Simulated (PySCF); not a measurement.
## A fit for the $^{29}$Si shielding

GIAO PBE0/pcSseg-1 on GFN2-xTB geometries (PySCF 2.14, gas phase, non-relativistic):

| SMILES | IAO charge (e) of Si | σ(Si) (ppm) |
| --- | --- | --- |
| [H]/N=C\[C@@H]1[SiH2]/C(=C\C)[C@H]1F | 0.719 | 406.4 |
| C/C=C1\[SiH2][C@@H](OCC)[C@@H]1F | 0.710 | 407.2 |
| C#C[C@@H]1[SiH2]/C(=C/C)[C@H]1F | 0.746 | 398.2 |
| C=C(C)[C@@H]1[SiH2]/C(=C\C)[C@H]1F | 0.701 | 408.2 |
| C/C=C1/[SiH2][C@@H](C(C)=S)[C@@H]1F | 0.748 | 377.3 |
| C/C=C1\[SiH2][C@@H](CC#N)[C@@H]1F | 0.703 | 406.3 |
| C=C[C@@H]1[SiH2]/C(=C\C)[C@@H]1F | 0.708 | 406.3 |
| C/C=C1\[SiH2][C@@H](C2CC2)[C@@H]1F | 0.677 | 419.9 |
| CC#C[C@@H]1[SiH2]/C(=C/C)[C@@H]1F | 0.743 | 395.8 |
| C/C=C1\[SiH2][C@@H](CCl)[C@H]1F | 0.700 | 405.6 |
| C/C=C1\[SiH2][C@@H](OC)[C@H]1F | 0.717 | 405.0 |

Q: Fit σ(Si) as a line in the IAO charge of Si. How well does it hold?

A: σ = 696.5 − 409.7 x, with x in e; correlation -0.86, rms deviation 5.1 ppm, largest 12.7 ppm at `C/C=C1/[SiH2][C@@H](C(C)=S)[C@@H]1F`. A charge says how many electrons sit at the atom, not how easily they circulate, so such a line holds only within like compounds.

Q: A further member, `C/C=C1/[SiH2][C@@H](N(C)C)[C@@H]1F`, has x = 0.706. What does the line predict, and what does the calculation give?

A: The line gives 407.3 ppm; the calculation 412.2 ppm, a difference of 4.9 ppm, within the usual scatter of the fit.

Time and hardware: 12 timed runs behind this (PBE0/pcSseg-1 NMR shielding; inputs of 18 to 24 atoms) took 41 s to 1.9 min of wall time each (median 67 s), on one thread of Arm Neoverse N1 or Arm Neoverse V1. The hosts were shared with other jobs.
